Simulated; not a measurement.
`O=C1OC1[SiH3]` + `[SiH3]B[SiH3]` → `[SiH3]B[SiH2][SiH3]` + `O=C1CO1`  (formal exchange of groups at the Si–C bond)

Isolated molecules relaxed with PBE0-D4/def2-TZVP; ΔE leaves out vibrations. CBS: MP2 limit from def2 TZ/QZ plus the TZ coupled-cluster correction, frozen cores. Functionals use def2-TZVPP. B3LYP here is the variant with VWN-RPA as its local correlation; programs differ in this. One conformer a species, not always the lowest.

(1) Is it downhill or uphill in electronic energy at CCSD(T)/CBS, and by how much? (Best estimate.)

(2) What do these levels give: ωB97X-V, B2PLYP, PBE, r2SCAN, PBE0, B3LYP? (Estimate.)

Largest T1 diagnostic among the species: 0.017.

Answers

(1) Computed: Downhill: ΔE = -4.5 kcal/mol.

(2) Computed: ωB97X-V -4.6, B2PLYP -3.8, PBE -7.7, r2SCAN -6.3, PBE0 -7.1, B3LYP -4.0 kcal/mol.

In def2-TZVPP, CCSD(T) changes the Hartree–Fock value by −3.5 kcal/mol (the triples alone add −0.5 kcal/mol) and MP2 changes it by −2.7 kcal/mol. The D4 term adds −1.0 kcal/mol with B3LYP and −0.6 kcal/mol with PBE0; it sums over pairs of atoms, weighted by their polarisabilities, and B3LYP, whose exchange is more repulsive, gets the larger term.

Wall-clock times of runs on species here (6 to 13 atoms): PBE0-D4/def2-TZVPP single point (4 runs), 1.1 to 4.1 s each on 2 to 4 threads; PBE0-D4/def2-TZVP vibrational analysis (3 runs), 37 s to 3 min each on 2 threads. They ran on various Arm Neoverse and Intel Xeon processors. The hosts were shared with other jobs. The program was a development build.
